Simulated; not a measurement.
Reactions of C2H6F4MoO2, SMILES `C[O][Mo]([F])([F])([F])([F])[O]C`.

Isolated molecules relaxed with PBE0-D4/def2-TZVP; ΔE leaves out vibrations. CBS: MP2 limit from def2 TZ/QZ plus the TZ coupled-cluster correction, frozen cores. This one scheme is used for every species. Triplets are unrestricted, without spin–orbit coupling. def2 core potentials past Kr. For Ge, Mo, W outer-core shells are correlated without core-valence functions, which leaves a few kJ/mol of doubt a bond. Scalar relativity is left out up to krypton. One conformer a species, not always the lowest.

**Question.** Order these by ΔE at CCSD(T)/CBS, lowest first. (Estimate.)
A. `C[O][Mo]([F])([F])([F])([F])[O]C` + `[OH][GeH3]` → `C[O][GeH3]` + `C[O][Mo]([OH])([F])([F])([F])[F]`
B. `C[O][Mo]([F])([F])([F])([F])[O]C` + `CC(O)S` → `C[O][Mo]([OH])([F])([F])([F])[F]` + `COC(C)S`
C. `C[O][Mo]([F])([F])([F])([F])[O]C` + `[O]=[W]([OH])([OH])=[S]` → `C[O][W](=[O])([OH])=[S]` + `C[O][Mo]([OH])([F])([F])([F])[F]`
D. `C[O][Mo]([F])([F])([F])([F])[O]C` → `[CH2]` (triplet) + `C[O][Mo]([OH])([F])([F])([F])[F]`
E. `C[O][Mo]([F])([F])([F])([F])[O]C` + `C#CNCN` → `C#CN(C)CN` + `C[O][Mo]([OH])([F])([F])([F])[F]`

**Answer.** E (-1.7 kcal/mol), B (+1.1 kcal/mol), C (+4.7 kcal/mol), A (+7.6 kcal/mol), D (+98.5 kcal/mol).

Largest T1 diagnostic: 0.024, for `C[O][Mo]([OH])([F])([F])([F])[F]`.

Wall-clock times of runs on species here: PBE0-D4/def2-TZVP vibrational analysis (9 runs), 1.9 s to 4.3 min each. They ran on 2 to 4 threads of various AMD EPYC, Arm Neoverse and Intel Xeon processors (where recorded), plus one NVIDIA H100 GPU for 2 of the runs. Some shared hosts and GPUs; development build.
